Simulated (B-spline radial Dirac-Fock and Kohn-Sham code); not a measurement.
**M3 emission of Bk**

System: neutral berkelium, configuration [Rn] 5f9 7s2.

These are calculated numbers from a B-spline atomic structure program; the model is independent-particle radiative and Coulomb Auger rates from relativistic LDA hole-state orbitals, with Dirac-Fock energies.

```tsv
line	multipole	energy (eV)	rate (s⁻¹)	share (%)
M3-M4	E1	629.8	2.73e+11	0.0932
M3-M5	E1	855.6	6.62e+12	2.26
M3-N1	E1	3230.0	4.59e+13	15.7
M3-N2	E2	3416.8	1.67e+11	0.0569
M3-N3	E2	3730.5	1.42e+11	0.0484
M3-N4	E1	4025.5	2.14e+13	7.29
Mγ	E1	4082.1	1.58e+14	54.0
M3-N6	E2	4472.3	4.35e+11	0.148
M3-N7	E2	4487.2	2.59e+12	0.883
M3-O1	E1	4579.9	1.21e+13	4.13
M3-O4	E1	4849.7	4.94e+12	1.69
M3-O5	E1	4861.4	3.74e+13	12.8
M3-P1	E1	4926.8	2.43e+12	0.828
M3-O7	E2	4983.5	1.37e+11	0.0469
M3-Q1	E1	4983.8	2.92e+11	0.0998
```

The listed lines hold 100.0 % of the radiative rate. The radiative width is 0.193 eV in the length form and 0.192 eV in the velocity form; the two differ because the transition energies are not eigenvalue differences of the potential that gave the orbitals.
